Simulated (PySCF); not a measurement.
**Ionisation energy of Pu(84+) by level of theory**

Pu(84+) [Ne] (1S) → Pu(85+) [He] 2s2 2p5 (2P), as a difference of total energies. Calculation: PySCF 2.14, in an uncontracted even-tempered set (18 s from 73 bohr⁻², ratio 2.2; 13 p from 95 bohr⁻², ratio 2.2; 5 d from 360 bohr⁻², ratio 2.4; 5 f from 540 bohr⁻², ratio 2.4; 4 g from 820 bohr⁻², ratio 2.4); the spin-free X2C one-electron Hamiltonian (Gaussian nucleus). Correlated levels: nothing frozen; virtual orbitals above 40 to 60 times the deepest correlated orbital energy dropped. The calculations carry no spin-orbit coupling.

```json
{"method": "UHF", "ionisation energy (eV)": "27755.8"}
{"method": "LDA", "ionisation energy (eV)": "27745.7"}
{"method": "PBE", "ionisation energy (eV)": "27748.9"}
{"method": "PBE0", "ionisation energy (eV)": "27751.2"}
{"method": "r2SCAN0", "ionisation energy (eV)": "27757.6"}
{"method": "MP2 (all electrons)", "ionisation energy (eV)": "27757.9"}
{"method": "SCS-MP2 (all electrons)", "ionisation energy (eV)": "27757.7"}
```

Problem. Estimate what r2SCANh gives.

Solution. 27757.6 eV, closest to r2SCAN0 among the rows shown.

Problem. Estimate what r2SCAN gives.

Solution. 27757.6 eV, closest to r2SCAN0 among the rows shown.

A first-order spin-orbit estimate (lowest level to lowest level, LS coupling) adds -1267.9 eV.

For this ion Breit and QED terms and the two-electron picture change, all absent here, outweigh the differences among the correlated methods.

For comparison: 26480 ± 200 eV (theoretical estimate listed by NIST; NIST Atomic Spectra Database, ionization energies).
